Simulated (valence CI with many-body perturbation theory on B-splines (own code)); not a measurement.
# A CI+MBPT run for Hs94+

Calculated by configuration interaction combined with many-body perturbation theory (CI+MBPT): four valence electrons over a frozen Dirac-Fock core [Ne], radial functions for each j: 11 s, 11 p, 10 d, 8 f, 5 g, 2 h, with the one-electron correlation potential Σ1 (screened to all orders), the two-electron term Σ2, the three-electron term Σ3, Breit, model QED; selected single and double excitations, second order for the rest, scaled by the run's own slope (own B-spline code, finite nucleus).

Command, and the settings that its task file holds:

```sh
python run_cv.py task.json out
```

```
atom Hs  Z=108  mass_number=269  rms_radius_fm=5.9666
core [Ne]
valence 3s2 3p2
avg = 1
basis = M
breit = 1
cap = 32000
capref = 2000
cscale = 1
de = 0.0
dress = 0
eps = 2e-08
extrap = 1
h = 0.27
hh = 1
l2 = 3
lcore = 6
maxit = 60
n2 = 5
natural = 1
nlev = 150
nno = [5, 5, 5, 4, 2, 1]
nroot = 36
nsp = [6, 6, 5, 4, 3, 1]
pt2 = 1
qed = 1
rpa = 1
s1 = 1
s2 = 1
s3 = 1
screen = 1
tol = 2e-05
whole = 1
```

It took 2.4 min on 1 thread of Arm Neoverse V1, with other jobs on the host.

Log. The first blocks belong to the next ion, which gives the ionisation energy. Fields: 2J, parity (1 odd), roots, reference size, generating configurations, candidates as configurations/state functions, variational space P, stored matrix elements, Davidson steps; e2 is the range of second-order energies in hartree. The first line gives the box (bohr), its intervals, the orbitals and the steps of their self-consistent field. Window is the range of levels sought, series limit the energy at which the first omitted orbital would enter, core excitation an estimate of the first excitation out of the core, left out the lowest levels not solved, and shifts from estimates the range by which levels moved from their first estimate, all in cm⁻¹.

```
rmax 2.0 intervals 55 orbitals 83 references ['3s2 3p2', '3s2 3p 3d', '3s 3p3', '3s2 3d2', '3s 3p2 3d'] scf 2 t 0.9
2J=1 par=1 roots 2 ref 37 generators 2 cand 3184/4631 P 2093/3151 nnz 1.9e+06 it 5
2J=1 par=1 roots 2 ref 37 generators 3 cand 2403/3522 P 2483/3765 nnz 2.6e+06 it 4
   second order: generators 7 cand 3363/5164 e2 -0.00001 -0.00000
reference levels 1204, estimated 570, window 67686419 1/cm; series limit 120514988, core excitation 139473279
2J=0 par=0 roots 16 ref 64 generators 17 cand 19980/33986 P 4222/6399 nnz 2.6e+06 it 5
2J=0 par=0 roots 16 ref 64 generators 25 cand 19873/33956 P 16123/27218 nnz 3.6e+07 it 5
   second order: generators 38 cand 30680/58288 e2 -0.00006 -0.00000
2J=2 par=0 roots 24 ref 131 generators 16 cand 24871/94857 P 2115/6455 nnz 4.3e+06 it 5
2J=2 par=0 roots 24 ref 131 generators 24 cand 32490/123186 P 8831/31999 nnz 6.2e+07 it 8
   second order: generators 34 cand 39761/176926 e2 -0.00302 -0.00046
2J=4 par=0 roots 30 ref 168 generators 21 cand 21795/119645 P 2151/7283 nnz 5.6e+06 it 5
2J=4 par=0 roots 30 ref 168 generators 25 cand 21192/117568 P 7688/31989 nnz 6.6e+07 it 7
   second order: generators 32 cand 26316/181577 e2 -0.00316 -0.00097
2J=4 par=1 roots 25 ref 161 generators 18 cand 21710/119344 P 2039/7276 nnz 5.6e+06 it 6
2J=4 par=1 roots 25 ref 161 generators 21 cand 21175/117267 P 7356/31992 nnz 7e+07 it 7
   second order: generators 26 cand 20454/126274 e2 -0.00535 -0.00086
2J=2 par=1 roots 26 ref 133 generators 19 cand 24828/94872 P 2424/6942 nnz 4.6e+06 it 5
2J=2 par=1 roots 26 ref 133 generators 27 cand 29671/113355 P 9331/31997 nnz 6e+07 it 7
   second order: generators 39 cand 33884/141895 e2 -0.00271 -0.00058
2J=6 par=1 roots 20 ref 134 generators 14 cand 21998/132310 P 1854/6394 nnz 4.5e+06 it 5
2J=6 par=1 roots 20 ref 134 generators 17 cand 21444/130456 P 7152/31995 nnz 7e+07 it 8
   second order: generators 26 cand 25306/181566 e2 -0.00345 -0.00132
2J=6 par=0 roots 18 ref 122 generators 11 cand 22051/132263 P 1697/6400 nnz 4.9e+06 it 6
2J=6 par=0 roots 18 ref 122 generators 15 cand 21526/130182 P 6409/31994 nnz 7.4e+07 it 9
   second order: generators 19 cand 25974/190070 e2 -0.00416 -0.00106
2J=0 par=1 roots 12 ref 50 generators 13 cand 19877/33629 P 4129/6399 nnz 2.8e+06 it 4
2J=0 par=1 roots 12 ref 50 generators 18 cand 19799/33585 P 15555/26944 nnz 3.7e+07 it 5
   second order: generators 28 cand 19249/33365 e2 -0.00003 -0.00000
2J=8 par=0 roots 13 ref 76 generators 11 cand 21229/124618 P 2121/6393 nnz 4.4e+06 it 5
...
2J=10 par=1 roots 4 ref 36 generators 6 cand 16094/95663 P 6793/31992 nnz 8e+07 it 6
   second order: generators 10 cand 11362/70070 e2 -0.00057 -0.00025
2J=12 par=1 roots 1 ref 11 generators 2 cand 8461/51106 P 2066/6378 nnz 5.1e+06 it 4
2J=12 par=1 roots 1 ref 11 generators 2 cand 7332/47238 P 4354/19362 nnz 4.5e+07 it 4
   second order: generators 3 cand 11249/71634 e2 -0.00009 -0.00009
2J=12 par=0 roots 1 ref 8 generators 3 cand 10644/60501 P 2117/6400 nnz 4.8e+06 it 4
2J=12 par=0 roots 1 ref 8 generators 3 cand 9537/56606 P 4733/21042 nnz 5.2e+07 it 5
   second order: generators 5 cand 12522/75252 e2 -0.00010 -0.00010
left out: unestimated 93760851, estimated 71175267, shifts from estimates -28 to 112
operators 1.0
```

The Davidson iterations converged.

No measured spectrum was set against this ion. As an estimate, large intervals hold to a few tenths of a per cent, small ones and those within an open d or f shell to about a per cent. Among the levels kept, up to 690 cm⁻¹ of a level comes from second order outside the variational space, and about a tenth of that is noise between levels of different J, which matters for small intervals.

```yaml
Valence_energy: -2639.391 hartree
Ionisation_energy: "17464 eV (NIST: 17500 ± 400 eV (theoretical))"
Reference_configurations_for_the_orbitals: 3s2 3p2, 3s2 3p 3d, 3s 3p3, 3s2 3d2, 3s 3p2 3d
Radial_orbitals: 83
Box_radius: 1.984 bohr
Largest_variational_space: 32000
Lowest_levels: (3s^2 3p1/2^2) J=0 0.0, (3s^2 3p1/2 3p3/2) J=1 2423.7, (3s^2 3p1/2 3p3/2) J=2 2436.4, (3s 3p1/2^2 3p3/2) J=2 2743.1, (3s 3p1/2^2 3p3/2) J=1 2776.0, (3s^2 3p1/2 3d3/2) J=2 2779.8, (3s^2 3p1/2 3d3/2) J=1 2870.3, (3s 3p1/2^2 3d3/2) J=1 3108.0, (3s 3p1/2^2 3d3/2) J=2 3121.2, (3s^2 3p1/2 3d5/2) J=2 3275.0, (3s^2 3p1/2 3d5/2) J=3 3279.6, (3s 3p1/2^2 3d5/2) J=3 3595.7, (3s 3p1/2^2 3d5/2) J=2 3620.7, (3s^2 3p3/2^2) J=2 4876.4 eV
```

Levels are named by their leading jj configuration (3d3/2^4 stands for four electrons in 3d with j = 3/2), which in mixed levels can hold well under half, so a name can repeat and another be missing.
